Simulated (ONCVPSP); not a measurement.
## PBE ONCV dataset for Ce (Z = 58), scalar-relativistic all-electron reference.

cerium (Ce), optimised norm-conserving Vanderbilt (ONCV), made with ONCVPSP 4.0.1 (PBE, scalar-relativistic). Core [Kr] 4d10, reference 4f1 5s2 5p6 5d1 6s2. Waves: 5s+6s: rc 2.90 bohr, ncon 4, nbas 7, qcut 3.7 1/bohr, 2 projectors; 5p: rc 3.00 bohr, ncon 5, nbas 9, qcut 5.6 1/bohr, 3 projectors, debl 1.7 Ha; 5d: rc 3.85 bohr, ncon 3, nbas 8, qcut 4 1/bohr, 2 projectors, debl 1.8 Ha; 4f: rc 1.35 bohr, ncon 4, nbas 8, qcut 13.3 1/bohr, 2 projectors, debl 0.7 Ha. Local part: polynomial inside 1.15 bohr (lpopt 3, dvloc0 0 Ha). Core correction: none.

All-electron outer shells of the reference configuration (PBE, scalar-relativistic, ld1.x):

```tsv
shell	level (eV)	outermost node (bohr)	outermost maximum (bohr)
4d	-110.49	0.31	0.66
5s	-40.59	0.75	1.37
5p	-23.22	0.81	1.55
4f	-5.38	–	0.71
6s	-3.74	1.82	3.72
5d	-3.06	0.92	2.15
```

(1) Estimate the cutoffs (Ha) at which the residual kinetic energy of the hardest occupied pseudo-wave falls to 1 and 0.1 mHa per electron.

(2) What does a ghost test show?

(3) Which valence shell sets the plane-wave cutoff?

Results:

(1) 71 Ha and 78 Ha.

(2) Ghosts flagged at negative energy: s at -41.8 eV; GHOST(+) flagged for d at 67.9 eV, d at 72.4 eV, p at 162.2 eV. A true bound ghost makes a file unfit for plane-wave use.

(3) 4f: 71 Ha for 1 mHa per electron, against 5 Ha for 5p.

Its largest configuration-test error is -113 meV (4f0 5s2 5p6 5d2 6s2). 1 of 4 tests not solved or not reliable.

Cost: the ONCVPSP run behind this took 8.7 s on one thread (processor not recorded).
